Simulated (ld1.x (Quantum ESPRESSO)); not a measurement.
## Transferability test, ultrasoft potential for Rh (Z = 45)

rhodium, ultrasoft, made with ld1.x (Quantum ESPRESSO) 7.5 (PBEsol, scalar-relativistic). Core [Ar] 3d10, reference 4s2 4p6 4d8.5 5s0.5 5p0. Waves: 4s (bound): rcut 1.30, rcutus 1.50 bohr; 5s (bound): rcut 1.30, rcutus 1.50 bohr; 4p (bound): rcut 1.45, rcutus 1.75 bohr; 5p (bound, empty): rcut 1.45, rcutus 1.75 bohr; 4d (bound): rcut 1.95, rcutus 2.35 bohr; 4d channel at 0.1 Ry: rcut 1.95, rcutus 2.35 bohr. Local part: all-electron potential smoothed inside 1.45 bohr (lloc = -1). Core correction: a·sin(br)/r model core, default radius (core density twice the valence density). Augmentation charge: built from norm-conserving waves at rcut, not smoothed further.

Energies are relative to the spin-unpolarised reference configuration 4s2 4p6 4d8.5 5s0.5 5p0; without spin polarisation the order of configurations can differ from experiment. Not all tests gave a result: test run stopped at test 6 of 7 (negative rho), 1 before it not solved. Left out of the table: 4s2 4p6 4d8 5s0 5p1 (solver errors, printed error -2.5 eV). The frozen-core shift is the all-electron ΔE with the core orbitals held at their reference shape minus the fully relaxed ΔE.

Its overlap operator is not positive definite in a basis up to 400 Ry (lowest eigenvalue p -0.10), so the file is unfit for use: the generalised eigenproblem breaks down once the basis is large enough, and its test numbers describe a broken file.

```tsv
valence configuration	charge	ΔE all-electron (eV)	error AE − PS (meV)	frozen-core shift (meV)
4s2 4p6 4d8 5s1 5p0	0	0.629	-820	-1.6
4s2 4p6 4d8 5s0 5p0	+1	8.090	+661	+0.2
4s2 4p6 4d7 5s0 5p0	+2	27.600	+628	-1.3
4s2 4p6 4d8 5s0.5 5p0	+0.5	3.557	-204	-0.8
```

These tests converged, but a pseudo level misses the all-electron one widely, so the file describes the atom poorly there or has found another state: 4s2 4p6 4d7 5s0 5p0: empty 5s by 2.9 eV. A variational frozen-core shift is positive and of second order in the change. This column holds negative values, so the frozen-core run of ld1.x carries numerical noise or an error of first order here, and the column gives no more than the rough size of the effect.

A Bessel basis up to 400 Ry misses an occupied level by 1.81 Ry, so cutoffs and ghosts were not judged.  The potential misses its own reference levels by up to 1.1 eV, so it is not fit for use.

The run behind this took 3.5 s of wall time on one thread (processor not recorded).
